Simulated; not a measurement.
Values are calculated unless marked as measured or tabulated.
All-electron atom: Pm V in [Xe] 4f2 6s1 (not the ground configuration).

Level of theory: scalar-relativistic Kohn-Sham, LDA (Slater exchange, Perdew-Wang correlation), spin-polarised, spherical densities, point nucleus; open shells are filled with parallel spins first (spin-orbit coupling, left out, can overturn this in heavy ions) (a radial shooting solver on a logarithmic mesh with Libxc functionals).

Energy parts (Ry):
total: -20019.2761
kinetic: 21350.4811
electron-nucleus: -48429.0668
Hartree: 7497.4242
exchange-correlation: -438.1145

Orbitals (lengths in bohr, moments of r in powers of bohr):
[
 {"orbital": "1s up", "occ.": "1", "eigenvalue (Ry)": "-3310.651", "<r^4>": "1.420e-06"},
 {"orbital": "1s down", "occ.": "1", "eigenvalue (Ry)": "-3310.649", "<r^4>": "1.420e-06"},
 {"orbital": "2s up", "occ.": "1", "eigenvalue (Ry)": "-542.4288", "<r^4>": "0.0002302"},
 {"orbital": "2s down", "occ.": "1", "eigenvalue (Ry)": "-542.4254", "<r^4>": "0.0002302"},
 {"orbital": "2p up", "occ.": "3", "eigenvalue (Ry)": "-485.1146", "<r^4>": "0.0001700"},
 {"orbital": "2p down", "occ.": "3", "eigenvalue (Ry)": "-485.1119", "<r^4>": "0.0001699"},
 {"orbital": "3s up", "occ.": "1", "eigenvalue (Ry)": "-122.2891", "<r^4>": "0.009134"},
 {"orbital": "3s down", "occ.": "1", "eigenvalue (Ry)": "-122.2274", "<r^4>": "0.009123"},
 {"orbital": "3p up", "occ.": "3", "eigenvalue (Ry)": "-104.2942", "<r^4>": "0.009539"},
 {"orbital": "3p down", "occ.": "3", "eigenvalue (Ry)": "-104.2331", "<r^4>": "0.009524"},
 {"orbital": "3d up", "occ.": "5", "eigenvalue (Ry)": "-79.55428", "<r^4>": "0.007744"},
 {"orbital": "3d down", "occ.": "5", "eigenvalue (Ry)": "-79.50599", "<r^4>": "0.007726"},
 {"orbital": "4s up", "occ.": "1", "eigenvalue (Ry)": "-28.19149", "<r^4>": "0.2223"},
 {"orbital": "4s down", "occ.": "1", "eigenvalue (Ry)": "-28.04953", "<r^4>": "0.2224"},
 {"orbital": "4p up", "occ.": "3", "eigenvalue (Ry)": "-22.23221", "<r^4>": "0.2872"},
 {"orbital": "4p down", "occ.": "3", "eigenvalue (Ry)": "-22.09156", "<r^4>": "0.2876"},
 {"orbital": "4d up", "occ.": "5", "eigenvalue (Ry)": "-13.79930", "<r^4>": "0.4422"},
 {"orbital": "4d down", "occ.": "5", "eigenvalue (Ry)": "-13.66140", "<r^4>": "0.4444"},
 {"orbital": "4f up", "occ.": "2", "eigenvalue (Ry)": "-4.65712", "<r^4>": "1.469"},
 {"orbital": "4f down", "occ.": "0", "eigenvalue (Ry)": "-4.52838", "<r^4>": "1.521"},
 {"orbital": "5s up", "occ.": "1", "eigenvalue (Ry)": "-6.83190", "<r^4>": "5.696"},
 {"orbital": "5s down", "occ.": "1", "eigenvalue (Ry)": "-6.75703", "<r^4>": "5.748"},
 {"orbital": "5p up", "occ.": "3", "eigenvalue (Ry)": "-5.18565", "<r^4>": "9.345"},
 {"orbital": "5p down", "occ.": "3", "eigenvalue (Ry)": "-5.12083", "<r^4>": "9.368"},
 {"orbital": "5d up", "occ.": "0", "eigenvalue (Ry)": "-3.05347", "<r^4>": "26.99"},
 {"orbital": "5d down", "occ.": "0", "eigenvalue (Ry)": "-2.99169", "<r^4>": "26.55"},
 {"orbital": "6s up", "occ.": "1", "eigenvalue (Ry)": "-2.51190", "<r^4>": "110.4"},
 {"orbital": "6s down", "occ.": "0", "eigenvalue (Ry)": "-2.42541", "<r^4>": "113.6"},
 {"orbital": "6p up", "occ.": "0", "eigenvalue (Ry)": "-2.03834", "<r^4>": "182.9"},
 {"orbital": "6p down", "occ.": "0", "eigenvalue (Ry)": "-1.95687", "<r^4>": "194.4"}
]

The highest occupied level is 6s up at -34.176 eV. The configuration is held as typed, so some empty levels lie below it. The density falls to 0.001 e/bohr^3 at r = 3.93 bohr.

Run time: the run behind this needed 0.36 s of wall time on one thread (processor not recorded).
